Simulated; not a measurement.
Ideal-gas functions of FH5SiSn, SMILES `F[SiH2][SnH3]` at 500 K and 1 bar, from a frequency run at PBE0-D4/def2-TZVP.

Molar mass 170.84 g/mol, point group Cs (symmetry number 1), electronic degeneracy 1, moments of inertia 35.029, 303.37, 324.758 u Å². Harmonic wavenumbers (cm⁻¹, unscaled): 61, 139, 299, 311, 397, 525, 665, 728, 729, 733, 849, 882, 944, 1937, 1946, 1948, 2217, 2229.

Use S(trans) = R[1.5 ln M + 2.5 ln T − 1.1517]; rotational temperatures θ = 24.2544 K / I; S(rot) = R[ln(√π/σ · √(T³/θAθBθC)) + 1.5]; for each mode x = 1.438777 ν̃/T, S = R[x/(eˣ − 1) − ln(1 − e⁻ˣ)] and H = RT x/(eˣ − 1); 1 cm⁻¹ = 0.0119627 kJ/mol; R = 8.31446 J/(mol·K).

Q: By hand: the entropy, in J/(mol·K).

A: Translation 183.7. Rotation: θ = 0.6924, 0.0799, 0.0747 K, giving 117.6. Vibration, mode by mode: 22.79, 15.99, 9.82, 9.51, 7.65, 5.63, 4.08, 3.54, 3.53, 3.50, 2.69, 2.50, 2.17, 0.21, 0.20, 0.20, 0.10, 0.10, in all 94.2. Electronic 0.0. Sum 395.5 J/(mol·K).

Q: By hand: H − E and G − E in kJ/mol, counted from the electronic energy.

A: Zero-point energy ½ × 17539 × 0.0119627 = 104.9; thermal vibration 24.4; translation, rotation and pV give 4 RT = 16.6. H − E = 145.9 kJ/mol, and G − E = 145.9 − 500 × 395.5/1000 = -51.8 kJ/mol.

Vibration gives 24 % of the entropy, 38.8 J/(mol·K) of it from the modes under 150 cm⁻¹: soft modes count most, and the harmonic formula is weakest for them.

Wall-clock times of runs on this molecule (8 atoms): PBE0-D4/def2-TZVP relaxation, 23 s; PBE0-D4/def2-TZVP vibrational analysis, 1.8 min. They ran on 2 threads of Arm Neoverse V1. The hosts were shared, and the program was a development build.
